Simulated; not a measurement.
**Cost against result**

Saddle point of CH$_{4}$BFO$_{2}$, singlet (CH₄BFO₂ ([CH3][O][B]([OH])[F]) → CH₄O ([CH3][OH]) + BOF (still joined by a long B–O bond); bonds formed: O2–H5; bonds broken: O4–H5; bonds weakened to dative contacts: B1–O2), PBE0-D4/def2-TZVP structure:

```tsv
atom	x (Å)	y (Å)	z (Å)
B1	-0.8976	0.7659	-0.7827
O2	-0.5135	-0.2442	0.3033
C3	0.8386	-0.4140	0.7382
O4	-1.4070	0.0115	-1.6848
H5	-0.9138	-0.7924	-0.5922
F6	-0.6196	2.0324	-0.5463
H7	0.8670	-1.2393	1.4474
H8	1.1542	0.5058	1.2289
H9	1.4916	-0.6256	-0.1118
```

Barriers are electronic and count from the start structure reached by relaxing down the imaginary mode.

Program: an electronic-structure code. Basis: as named in each row. Cores are frozen in the correlated methods. B3LYP uses VWN-RPA correlation. Extrapolation: Hartree–Fock as exp(−7.88 √X), correlation as X^−2.97.

Times are rough, for one single point on 4 threads of a shared host (Intel Xeon).

The estimate by CCSD(T) at an estimated basis limit (MP2 extrapolated from triple and quadruple zeta, plus CCSD(T) − MP2 in triple zeta) is 2.435 eV.

```csv
method,basis,time (s),barrier (eV),method less estimate
HF,STO-3G,under 1,3.501,1.066
PBE-D4,STO-3G,under 1,1.737,-0.698
SPW92,def2-SVP,under 1,2.039,-0.395
B3LYP-D4,6-31G,1,2.396,-0.039
PBE-D4,def2-SVP,1,2.112,-0.323
PBE0-D4,def2-SVP,1,2.354,-0.081
SPW92,def2-TZVPP,2,2.071,-0.364
PBE-D4,def2-TZVPP,2,2.141,-0.294
BLYP-D4,def2-TZVPP,3,2.213,-0.222
BHLYP-D4,def2-TZVPP,3,2.641,0.206
PBE0-D4,def2-TZVPP,4,2.365,-0.070
B3LYP-D4,def2-TZVPP,4,2.389,-0.046
wB97M-V,def2-SVP,4,2.381,-0.054
r2SCAN-D4,def2-TZVPP,4,2.324,-0.111
CAM-B3LYP-D4,def2-TZVPP,4,2.436,0.001
r2SCAN0-D4,def2-TZVPP,5,2.472,0.037
CCSD(T),def2-SVP,6,2.442,0.007
B2PLYP,def2-TZVPP,7,2.391,-0.044
PBE-QIDH,def2-TZVPP,7,2.455,0.020
RPA on PBE,def2-TZVPP,7,2.365,-0.070
wB97M-V,def2-TZVPP,8,2.398,-0.037
B97M-V,def2-TZVPP,8,2.472,0.037
wB97X-V,def2-TZVPP,8,2.427,-0.008
MP2,def2-QZVPP,28,2.354,-0.081
CCSD(T),def2-TZVPP,93,2.427,-0.008
```

All methods are single points on the PBE0-D4 structures.

T1 diagnostic: at most 0.015.

Labels in which every atom is bracketed show which atoms are joined, not bond orders.
